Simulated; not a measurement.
Reactions of CH3CdF (`[CH3][Cd][F]`).

Gas-phase electronic energies from the program, PBE0-D4/def2-TZVP geometries. CBS: MP2 limit from def2 TZ/QZ plus the TZ coupled-cluster correction, frozen cores. This one scheme is used for every species, atoms too. Open shells (•) are unrestricted, without spin–orbit coupling. Spin–orbit coupling would lower the free atoms: a little for C, F. def2 core potentials past Kr. Bonds to Br, Cd are less sure, by a few kJ/mol each and by 10 to 20 or more in all where they break to atoms, as the def2 sets lack core-valence functions. Scalar relativity is left out up to krypton. Each species was taken in one conformer, which may not be the lowest.

(1) Order these by ΔE at CCSD(T)/CBS, lowest first. (An estimate is asked.)
A. `[CH3][Cd][F]` → C• + Cd (atom) + F• + 3 H•
B. `[CH3][Cd][F]` + H₂S → `[F][Cd][SH]` + CH₄
C. `[CH3][Cd][F]` + H₂S → `[CH3][Cd][SH]` + H–F
D. `[CH3][Cd][F]` + `Br[Si]Br` → `[F][Cd][Br]` + `C[Si]Br`
E. `[CH3][Cd][F]` + HCl → `[CH3][Cd][Cl]` + H–F
F. `[CH3][Cd][F]` + `CCB(C)[SiH3]` → `C[CH2][Cd][F]` + `CB(C)[SiH3]`
G. `[CH3][Cd][F]` + HCl → `[F][Cd][Cl]` + CH₄

Largest T1 diagnostic: 0.016, for `[F][Cd][SH]`.

## Answers

(1) G (-122.4 kJ/mol), B (-100.1 kJ/mol), E (-83.0 kJ/mol), C (-43.7 kJ/mol), D (-9.4 kJ/mol), F (+6.6 kJ/mol), A (+1809.1 kJ/mol).

Wall-clock times of runs on species here (2 to 16 atoms): PBE0-D4/def2-TZVP relaxation (15 runs), 0.6 s to 2.1 min each; PBE0-D4/def2-TZVP vibrational analysis (14 runs), 1.2 s to 2.2 min each. They ran on 2 to 4 threads of various AMD EPYC, Arm Neoverse and Intel Xeon processors (where recorded). Some hosts were shared, so the times are rough. The program was a development build.
